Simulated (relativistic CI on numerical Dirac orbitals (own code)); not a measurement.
**No4+: 6p photoemission**

Computed with this model: Dirac-Coulomb-Breit CI, separate exchange-only KLI orbitals for each configuration, model QED, valence Slater integrals scaled by 0.7, multiplet model of photoemission in the sudden approximation; configurations [Rn] 5f12 → [Xe] 4f14 5d10 5f12 6s2 6p5; 300 K; Lorentzian 0.56 eV and Gaussian 0.5 eV FWHM. Energies are those of the free ion, without screening or charge transfer. The energies are binding energies and can lie tens of eV above those of solids. S is read from ⟨S²⟩ = S(S + 1).

free ion: ground-state S = 0.97, centroid 77.68 eV. Peaks (eV, height): 70.6 (100), 72.3 (24), 91.1 (48).

Strongest unbroadened transitions for free ion:

| Energy (eV) | Relative strength |
| --- | --- |
| 70.52 | 100.0 |
| 70.60 | 84.1 |
| 70.80 | 12.8 |
| 70.86 | 41.8 |
| 70.96 | 30.1 |
| 72.37 | 46.3 |
| 72.64 | 0.3 |
| 72.77 | 0.9 |
| 73.14 | 2.5 |
| 73.41 | 0.2 |
| 73.77 | 2.2 |
| 73.86 | 3.0 |
| 74.70 | 1.2 |
| 75.69 | 0.1 |
| 90.75 | 74.9 |
| 91.32 | 87.2 |
| 93.79 | 0.1 |
| 94.82 | 0.2 |
